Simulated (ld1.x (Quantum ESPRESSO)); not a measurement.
# Logarithmic derivatives: Cm (Z = 96), ultrasoft

| Quantity | Value |
| --- | --- |
| Element | curium |
| Generator | ld1.x (Quantum ESPRESSO) 7.5 |
| Type | ultrasoft |
| Functional | PBE |
| Relativity | scalar-relativistic |
| Frozen core | [Xe] 4f14 5d10 5f7 |
| Valence charge | 11 |
| Reference configuration | 6s2 6p6 6d1 7s2 7p0 |
| Partial waves | 6s (bound): rcut 1.70, rcutus 1.85 bohr; 7s (bound): rcut 1.70, rcutus 1.85 bohr; 6p (bound): rcut 2.20, rcutus 2.75 bohr; 7p (bound, empty): rcut 2.20, rcutus 2.75 bohr; 6d (bound): rcut 2.45, rcutus 2.95 bohr; 6d channel at 0.15 Ry: rcut 2.45, rcutus 2.95 bohr |
| Local potential | all-electron potential smoothed inside 2.95 bohr (lloc = -1) |
| Core correction | none |
| Augmentation charge | built from norm-conserving waves at rcut, not smoothed further |

The phase is arctan(r·u′/u) with u = r·R(r), unwrapped; energies in Ry, scanned from -6 to 5 Ry. A pole is an energy at which the radial function vanishes at the test radius. The pseudo phase is shifted by a multiple of π to meet the all-electron one at the reference energy, and phase errors are pseudo minus all-electron; the curves can meet again beyond the range given. Levels narrower than the energy grid can be missing from the lists of poles.

```
channel  radius (bohr)  reference energy (Ry)  poles, all-electron  poles, pseudo  unbroken range about the reference energy with phases within 0.05 rad  phase error 1 Ry above the reference energy (rad)
      s           3.21                  -0.33          -4.10, 1.52    -3.71, 2.23                                       not even at the reference energy                                             +0.172
      p           3.21                  -0.08          -1.80, 3.12          -1.55                                       not even at the reference energy                                             +1.511
      d           3.21                  -0.15                 0.55           0.65                                       not even at the reference energy                                             +0.032
```

A Bessel basis up to 400 Ry misses an occupied level by 0.55 Ry, so cutoffs and ghosts were not judged. The potential misses its own reference levels by up to 5.3 eV, so it is not fit for use.

Phases in the d channel:

```
E (Ry)  all-electron  pseudo
 -6.00         1.442   1.439
 -5.48         1.435   1.432
 -4.96         1.428   1.424
 -4.44         1.419   1.415
 -3.92         1.409   1.403
 -3.40         1.396   1.388
 -2.88         1.379   1.369
 -2.36         1.355   1.342
 -1.84         1.320   1.299
 -1.32         1.257   1.220
 -0.80         1.100   1.004
 -0.28         0.045  -0.348
  0.24        -1.417  -1.401
  0.76        -1.631  -1.600
  1.28        -1.749  -1.712
  1.80        -1.897  -1.842
  2.32        -2.279  -2.135
  2.84        -3.675  -3.358
  3.36        -4.356  -4.288
  3.88        -4.536  -4.507
  4.40        -4.619  -4.598
  4.92        -4.669  -4.652
```

The calculation behind this took 2.5 s of wall time on one thread (processor not recorded).
